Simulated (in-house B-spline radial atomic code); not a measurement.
Radial electron density of the nobelium ion No⁷⁶⁺, [Ar] 3d8. Method: Dirac-Hartree-Fock, average of configuration, Fermi nucleus of rms radius 5.89892 fm. Calculated with an all-electron radial atomic-structure program (B-spline basis).

Columns: r (bohr), 4πr²n(r) (electrons per bohr), bar.

```
0.000196    4.691 #
0.000231    5.982 #
0.000273    7.605 ##
0.000322     9.58 ##
 0.00038    12.01 ###
0.000448    14.95 ###
0.000528    18.52 ####
0.000623    22.86 #####
0.000735    28.07 ######
0.000868    34.31 ########
 0.00102    41.46 ##########
 0.00121    50.31 ############
 0.00142    59.86 ##############
 0.00168    71.25 ################
 0.00198    83.64 ###################
 0.00234     97.3 ######################
 0.00276    111.5 ##########################
 0.00325    125.7 #############################
 0.00384    139.5 ################################
 0.00453    151.5 ###################################
 0.00534    160.7 #####################################
  0.0063    166.2 ######################################
 0.00743    167.3 #######################################
 0.00877    163.8 ######################################
  0.0103    157.2 ####################################
  0.0122    148.9 ##################################
  0.0144    142.8 #################################
   0.017    142.2 #################################
    0.02    149.1 ##################################
  0.0236      163 ######################################
  0.0279    179.6 #########################################
  0.0329      191 ############################################
  0.0388    190.4 ############################################
  0.0458    175.8 #########################################
   0.054      154 ###################################
  0.0637    137.2 ################################
  0.0752    135.3 ###############################
  0.0887    145.7 ##################################
   0.105    153.1 ###################################
   0.123    141.4 #################################
   0.146    105.6 ########################
   0.172     62.7 ##############
   0.203    27.98 ######
   0.239    9.219 ##
   0.282     2.07 
   0.333    0.299 
   0.392  0.02733 
   0.463 0.001321
```

On this grid the curve has 3 maxima, near 0.00743, 0.0329, 0.105 bohr.

The 3p3/2 radial function P(r) = rR(r), positive near the nucleus, with its small component Q(r) (sign convention: Q ≈ (P' + κP/r)/2c):

```csv
r (bohr),P,Q
0.00038,0.003041,-0.0005862
0.000528,0.005557,-0.001073
0.000735,0.01016,-0.001964
0.00102,0.01839,-0.00356
0.00142,0.03329,-0.006451
0.00198,0.05992,-0.01163
0.00276,0.1066,-0.02073
0.00384,0.1859,-0.0363
0.00534,0.3167,-0.0622
0.00743,0.5232,-0.1037
0.0103,0.8218,-0.1653
0.0144,1.221,-0.2521
0.02,1.631,-0.3525
0.0279,1.86,-0.4413
0.0388,1.568,-0.4635
0.054,0.4546,-0.3635
0.0752,-1.319,-0.1392
0.105,-2.798,0.102
0.146,-2.833,0.1997
0.203,-1.599,0.1351
0.282,-0.4547,0.04169
0.392,-0.05221,0.005006
```

A run of the calculation behind this took 0.82 s on one thread (processor not recorded).
